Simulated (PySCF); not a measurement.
The gradient vanishes at this geometry of H2Sb.

```xyz
3

Sb     0.0169     0.8227     0.0344
H     -1.2316    -0.3867    -0.0045
H      1.2146    -0.4360    -0.0298
```
Charge 0, spin multiplicity 2.

Q: A frequency calculation with PBE-D3(BJ)/def2-SVP with def2 ECPs, unrestricted, density fitting as run in PySCF 2.14.0 follows. What does it show?

A: Minimum. Harmonic wavenumbers (cm⁻¹): 814, 1862, 1872. Grid noise in these wavenumbers is a few cm⁻¹. At this point <S²> = 0.75. Spin–orbit coupling is left out, which matters for heavy atoms.
